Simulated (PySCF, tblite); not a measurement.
## Complex of gallane and phosphine

A gas-phase complex of gallane and phosphine; neutral, singlet. The structure comes from a short search (6 tight-binding starts) and was relaxed by PBE0-D3(BJ)/def2-TZVPD; another way of binding may lie lower. No frequency run checks that it is a minimum.

```json
{"part": "1", "name": "gallane", "SMILES": "[GaH3]", "atoms": "1–4", "charge": "0", "multiplicity": "1"}
{"part": "2", "name": "phosphine", "SMILES": "P", "atoms": "5–8", "charge": "0", "multiplicity": "1"}
```

```xyz
8

Ga   -0.084    0.067    0.334
H    -0.013    1.461   -0.399
H    -1.295   -0.892    0.019
H     1.247   -0.560    0.902
P    -0.961    0.940    2.532
H    -2.194    1.625    2.561
H    -0.192    1.878    3.253
H    -1.209    0.033    3.583
```
Atom numbers follow the order of the file, from 1.

```
 contact  kind (by geometry)  distance (Å)  angle (°)
Ga1···P5                bond         2.522          -
```

The parts are joined by the bond Ga1–P5, so these are energies of forming such bonds; deforming the relaxed parts to their shape in the adduct costs 3.2 kcal/mol, which the interaction energies leave out.

Interaction energies are complex less parts, with the parts frozen as they stand in it; counterpoise-corrected, in kcal/mol (PySCF).

Task: How strongly do the parts interact, level by level?

Result: 
```csv
level,interaction,superposition error removed
wB97M-D3(BJ)/def2-TZVPD,-15.24,-0.26
PBE0-D3(BJ)/def2-TZVPD,-18.77,-0.25
```

Task: What holds them together? Decompose the wB97M-D3(BJ)/def2-TZVPD energy: frozen parts, their antisymmetrised product, then relaxation.

Result: electrostatic -42.1, Pauli repulsion +55.7, orbital relaxation -27.5, dispersion correction -1.6 kcal/mol, which sum to the value before the counterpoise correction; the Pauli term holds the exchange-correlation of the frozen density too. Of the attraction, 59 % is electrostatic, 39 % is orbital relaxation, 2 % is dispersion correction.

The parts were also relaxed and run alone, at the levels used for the complex: shieldings by PBE0/pcSseg-2; core levels by delta-SCF with SCAN, pcX-2 on the ionised atom and pcseg-1 elsewhere, spin-free X2C (2p3/2 is the spin-free 2p value less a third of a first-order spin-orbit splitting).

Task: What does binding change?

Result: 
| property | alone | in the complex | change |
| --- | --- | --- | --- |
| shielding of Ga1 (ppm) | 1153.8 | 1612.4 | +458.6 |
| shielding of P5 (ppm) | 580.8 | 507.0 | -73.8 |
| P5 2p3/2 core level (eV) | 137.07 | 138.05 | +0.98 |

Shieldings and excitations lack spin-orbit coupling, which matters at and next to atoms heavier than Zn.

Cost: on one thread of Arm Neoverse V2, PBE0/pcSseg-2 NMR shielding in PySCF, 16 s. The hosts were shared, so the times are rough.
